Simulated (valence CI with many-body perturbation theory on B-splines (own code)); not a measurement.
E1 line list for Bk92+

Calculated by valence CI with perturbative core correlation (CI+MBPT): three valence electrons over a frozen Dirac-Fock core [He], a basis of 11 s, 11 p, 9 d, 7 f, 5 g, 2 h, 1 i functions for each j, with the one-electron correlation potential Σ1, the two-electron term Σ2, the three-electron term Σ3, Breit, model QED; selected CI, second order for the rest (own B-spline code, finite nucleus).

The last digits are not significant, and no measured levels were compared; by estimate large intervals hold to a few tenths of a per cent, small ones and those within an open d or f shell to about a per cent.

Lines 201 to 238 of 238 in falling wavelength, among levels below 28916 eV, chosen from the strongest by gf and those to the six lowest levels. Wavelengths and rates use the calculated energies. Electric multipoles are in the length gauge, E1 and E2 with the static RPA response of the core. Weak lines are less certain than strong ones. Lines between different terms over intervals too small for the method are left out, as are lines whose strength nearly cancels. The highest levels of a list are the least certain.

Levels are named by their leading jj configuration (3d3/2^4 stands for four electrons in 3d with j = 3/2), which in mixed levels can hold well under half, so a name can repeat and another be missing. Letters in brackets count levels of one name in rising energy.

| λ vac (nm) | Upper | Lower | A (s⁻¹) | log gf | Branch % |
| --- | --- | --- | --- | --- | --- |
| 0.05459 | (2s 2p3/2 3d5/2) J=5/2 [a] | (2s 2p1/2 2p3/2) J=3/2 [b] | 8.21e+13 | -1.66 | 2.1 |
| 0.05455 | (2s 2p3/2 3p3/2) J=3/2 [a] | (2s^2 2p3/2) J=3/2 | 9.24e+14 | -0.78 | 94.0 |
| 0.05455 | (2p1/2 2p3/2 3p3/2) J=3/2 [b] | (2s 2p1/2 2p3/2) J=3/2 [b] | 2.49e+14 | -1.35 | 15.5 |
| 0.05452 | (2p1/2 2p3/2 3p3/2) J=5/2 [b] | (2s 2p1/2 2p3/2) J=3/2 [b] | 4.15e+14 | -0.95 | 25.0 |
| 0.05452 | (2s 2p1/2 3d5/2) J=3/2 | (2s 2p1/2^2) J=1/2 | 3.48e+14 | -1.21 | 10.7 |
| 0.05449 | (2s 2p1/2 3p3/2) J=3/2 [b] | (2s^2 2p1/2) J=1/2 | 9.05e+14 | -0.79 | 95.9 |
| 0.05449 | (2s 2p3/2 3p3/2) J=5/2 [a] | (2s^2 2p3/2) J=3/2 | 8.47e+14 | -0.65 | 93.9 |
| 0.05448 | (2s 2p1/2 3p3/2) J=1/2 | (2s^2 2p1/2) J=1/2 | 1.53e+15 | -0.87 | 97.7 |
| 0.05448 | (2s 2p3/2 3d5/2) J=1/2 | (2s 2p1/2 2p3/2) J=3/2 [b] | 2.63e+14 | -1.63 | 6.5 |
| 0.05447 | (2s 2p3/2 3p3/2) J=1/2 [a] | (2s^2 2p3/2) J=3/2 | 1.33e+15 | -0.93 | 87.3 |
| 0.05445 | (2s 2p1/2 4p1/2) J=1/2 [a] | (2s^2 2p3/2) J=3/2 | 1.94e+14 | -1.76 | 21.7 |
| 0.05443 | (2p1/2 2p3/2 3p3/2) J=1/2 [b] | (2s 2p1/2 2p3/2) J=3/2 [b] | 3.72e+14 | -1.48 | 15.2 |
| 0.05442 | (2p1/2^2 3p3/2) J=3/2 | (2s 2p1/2^2) J=1/2 | 6.01e+14 | -0.97 | 22.5 |
| 0.05437 | (2p1/2 2p3/2 3p3/2) J=3/2 [a] | (2s 2p1/2 2p3/2) J=5/2 | 1.10e+14 | -1.71 | 8.4 |
| 0.05437 | (2p1/2 2p3/2 3p3/2) J=7/2 | (2s 2p1/2 2p3/2) J=5/2 | 8.70e+14 | -0.51 | 60.5 |
| 0.05431 | (2s 2p3/2 3d5/2) J=5/2 [a] | (2s 2p1/2 2p3/2) J=5/2 | 1.14e+14 | -1.52 | 2.9 |
| 0.05429 | (2p1/2 2p3/2 3p3/2) J=5/2 [a] | (2s 2p1/2 2p3/2) J=3/2 [a] | 9.49e+14 | -0.60 | 70.5 |
| 0.05428 | (2s 2p3/2 3d5/2) J=7/2 [a] | (2s 2p1/2 2p3/2) J=5/2 | 1.23e+14 | -1.36 | 1.9 |
| 0.05428 | (2p1/2 2p3/2 3p3/2) J=3/2 [b] | (2s 2p1/2 2p3/2) J=5/2 | 1.24e+14 | -1.66 | 7.7 |
| 0.05425 | (2s 2p3/2 3p3/2) J=5/2 [b] | (2s^2 2p3/2) J=3/2 | 6.76e+14 | -0.75 | 72.2 |
| 0.05424 | (2p1/2 2p3/2 3p3/2) J=5/2 [b] | (2s 2p1/2 2p3/2) J=5/2 | 4.24e+14 | -0.95 | 25.5 |
| 0.05418 | (2s 2p3/2 3p3/2) J=3/2 [b] | (2s^2 2p3/2) J=3/2 | 6.08e+14 | -0.97 | 70.2 |
| 0.05418 | (2p1/2 2p3/2 3p3/2) J=3/2 [b] | (2s 2p1/2 2p3/2) J=3/2 [a] | 3.76e+14 | -1.18 | 23.4 |
| 0.05360 | (2s 2p1/2 4d3/2) J=5/2 | (2s 2p1/2 2p3/2) J=5/2 | 2.08e+14 | -1.27 | 28.6 |
| 0.05359 | (2s 2p1/2 4d3/2) J=3/2 [a] | (2s 2p1/2 2p3/2) J=3/2 [a] | 1.45e+14 | -1.60 | 11.1 |
| 0.05352 | (2s^2 4d3/2) J=3/2 | (2s^2 2p3/2) J=3/2 | 2.30e+14 | -1.40 | 9.1 |
| 0.05315 | (2s^2 4d5/2) J=5/2 | (2s^2 2p3/2) J=3/2 | 1.62e+15 | -0.38 | 75.3 |
| 0.04414 | (2s 2p1/2 4p1/2) J=1/2 [a] | (2s^2 2p1/2) J=1/2 | 3.13e+14 | -1.74 | 35.0 |
| 0.04408 | (2s 2p1/2 4p1/2) J=3/2 | (2s^2 2p1/2) J=1/2 | 7.21e+14 | -1.08 | 62.8 |
| 0.04406 | (2p1/2^2 4p1/2) J=1/2 | (2s 2p1/2^2) J=1/2 | 9.19e+14 | -1.27 | 54.8 |
| 0.04405 | (2s 2p1/2 4p1/2) J=1/2 [b] | (2s^2 2p1/2) J=1/2 | 3.07e+14 | -1.75 | 41.5 |
| 0.04377 | (2s 2p1/2 4d3/2) J=3/2 [a] | (2s 2p1/2^2) J=1/2 | 5.94e+14 | -1.17 | 45.3 |
| 0.04370 | (2s 2p1/2 4d3/2) J=3/2 [b] | (2s 2p1/2^2) J=1/2 | 1.88e+15 | -0.67 | 72.5 |
| 0.04370 | (2s 2p1/2 4d3/2) J=1/2 | (2s 2p1/2^2) J=1/2 | 2.34e+15 | -0.87 | 77.0 |
| 0.04352 | (2s^2 4d3/2) J=3/2 | (2s^2 2p1/2) J=1/2 | 1.84e+15 | -0.68 | 72.2 |
| 0.04313 | (2s 2p1/2 4p3/2) J=3/2 [a] | (2s^2 2p1/2) J=1/2 | 2.52e+14 | -1.55 | 58.3 |
| 0.04307 | (2s 2p1/2 4p3/2) J=3/2 [b] | (2s^2 2p1/2) J=1/2 | 5.14e+14 | -1.24 | 73.5 |
| 0.04307 | (2s 2p1/2 4p3/2) J=1/2 | (2s^2 2p1/2) J=1/2 | 7.76e+14 | -1.36 | 80.5 |

Run time: the run behind this took 1.9 min of wall time on one thread of Arm Neoverse V2. The host was shared with other jobs, which can slow a run.
